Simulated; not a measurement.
Calculated with an electronic-structure code (gas phase, PBE0-D4/def2-TZVP geometries, no zero-point term in ΔE). CBS: MP2 limit from def2 TZ/QZ plus the TZ coupled-cluster correction, frozen cores. DFT in def2-TZVPP. B3LYP here is the variant with VWN-RPA as its local correlation; programs differ in this. For Ge outer-core shells are correlated without core-valence functions, which leaves a few kJ/mol of doubt a bond. Scalar relativity is left out up to krypton. One conformer a species, not always the lowest.

`FB(F)O[SiH3]` + `C[O][GeH2][OH]` → `COB(F)O[SiH3]` + `[OH][GeH2][F]`  (redistribution)

```csv
level,ΔE (kcal/mol)
B3LYP-D4,-7.3
r2SCANh-D4,-7.0
```

Q: What does CCSD(T)/CBS give? (Best estimate.)

A: Computed: -6.5 kcal/mol. The listed levels differ from it by -0.8, -0.5 kcal/mol.

Q: What do rigid-rotor, harmonic-oscillator terms from PBE0-D4/def2-TZVP frequencies (298.15 K, 1 bar) make of the CCSD(T)/CBS value? (Estimate.)

A: Computed: ΔZPE = +0.6 kcal/mol, ΔH = -6.0 kcal/mol, ΔS = -12 J/(mol·K), ΔG = -5.2 kcal/mol. Modes under 50 cm⁻¹ make the entropy rough.

Largest T1 diagnostic among the species: 0.012.

Leaving LDA and LC-ωPBE aside and taking each functional with its dispersion term where it has one, the values, not all of them listed here, spread over 1.2 kcal/mol, from CAM-B3LYP-D4 to PBE-QIDH.

CCSD(T)/CBS has its own doubt, a few kJ/mol and more with outer-core shells, so smaller differences from it don't rank the levels.

Wall times of runs on species here (6 to 12 atoms): LC-wPBE/def2-TZVPP single point, 1.2 s on 2 threads; CAM-B3LYP-D4/def2-TZVPP single point (4 runs), 1.7 to 4.1 s each on 2 to 4 threads; PBE0-D4/def2-TZVP relaxation (4 runs), 11 to 98 s each on 2 to 4 threads; PBE0-D4/def2-TZVP vibrational analysis (4 runs), 44 s to 3.4 min each on 2 to 4 threads. They ran on AMD EPYC 7R13 or Arm Neoverse V1 (where recorded). Some hosts were shared, and the program was a development build.
